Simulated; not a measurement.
Program: an electronic-structure code. Geometries: PBE0-D4/def2-TZVP. ΔE: electronic, gas phase. CCSD(T)/CBS is the MP2 limit (def2-TZVPP, def2-QZVPP) plus CCSD(T) − MP2 in def2-TZVPP, frozen cores. DFT in def2-TZVPP. B3LYP here is the variant with VWN-RPA as its local correlation; programs differ in this. Elements past krypton have def2 core potentials. For Sn outer-core shells are correlated without core-valence functions, which leaves a few kJ/mol of doubt a bond. Each species was taken in one conformer, which may not be the lowest.

Consider the formal exchange of groups at the Sn–C bond: `O[CH2][SnH2][Cl]` + `NC(=O)S` → `[SH][SnH2][Cl]` + `NC(=O)CO`.

| level | ΔE (kJ/mol) | difference from CCSD(T)/CBS |
| --- | --- | --- |
| PBE-D4 | -105.6 | 9.4 |
| B3LYP-D4 | -111.4 | 3.6 |
| ωB97X-V | -116.4 | -1.4 |
| ωB97M-V | -116.1 | -1.1 |
| B2PLYP | -113.5 | 1.5 |
| B3LYP | -112.1 | 2.9 |
| CCSD(T)/def2-TZVPP | -113.7 | 1.3 |
| MP2/def2-QZVPP | -113.7 | 1.3 |
| HF/CBS(def2) | -132.3 | -17.3 |
| CCSD/CBS(def2) | -118.0 | -3.0 |
| CCSD(T)/CBS | -115.0 | 0 |

Largest T1 diagnostic among the species: 0.015.

From PBE to PBE0 (25 % exact exchange), in def2-TZVPP and without D4, ΔE moves by −9.2 kJ/mol. In def2-TZVPP, CCSD(T) changes the Hartree–Fock value by +18.9 kJ/mol (the triples alone add +3.0 kJ/mol) and MP2 changes it by +19.6 kJ/mol.

CCSD(T)/CBS has its own doubt, a few kJ/mol and more with outer-core shells, so smaller differences from it don't rank the levels.

Wall-clock times of runs on species here (6 to 10 atoms): PBE-D4/def2-TZVPP single point (4 runs), 1.6 to 2.2 s each on 2 to 4 threads; PBE0-D4/def2-TZVP vibrational analysis (2 runs), 62 to 69 s each on 2 threads. They ran on Arm Neoverse V1 or Arm Neoverse V2 (where recorded). Some hosts were shared with other jobs. The program was a development build.
